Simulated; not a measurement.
Results of a calculation; reference values are marked as such.
Charge is removed step by step from the 5d5/2 level of Po+, starting from [Xe] 4f14 5d(3/2: 4, 5/2: 6) 6s2 6p3. Code: a radial shooting solver on a logarithmic mesh with Libxc functionals. Model: Dirac Kohn-Sham, PBEsol, spin-unpolarised, spherical densities, finite nucleus; open shells fill j = l - 1/2 first; Fermi nuclear charge, rms radius 5.5628 fm.

removed (e)  E - E(0) (eV)  eigenvalue (eV)  E minus straight line (eV)
0                    0.000          -39.439                       0.000
0.25                10.298          -42.959                      -1.357
0.5                 21.487          -46.566                      -1.823
0.75                33.587          -50.252                      -1.377
1                   46.619          -54.014                       0.000

Removing the whole electron costs 46.619 eV by Delta-SCF, against 39.439 eV from minus the eigenvalue at the starting occupation. Slater's transition state (half an electron removed) gives 46.566 eV. Integrating minus the eigenvalue over the occupation (Janak's theorem) gives 46.619 eV. The mean slope of the eigenvalue, de/dn, is 14.6 eV per electron.

Timing: 5 timed runs behind this needed 0.16 to 0.17 s of wall time each (median 0.16 s), on one thread (processor not recorded).
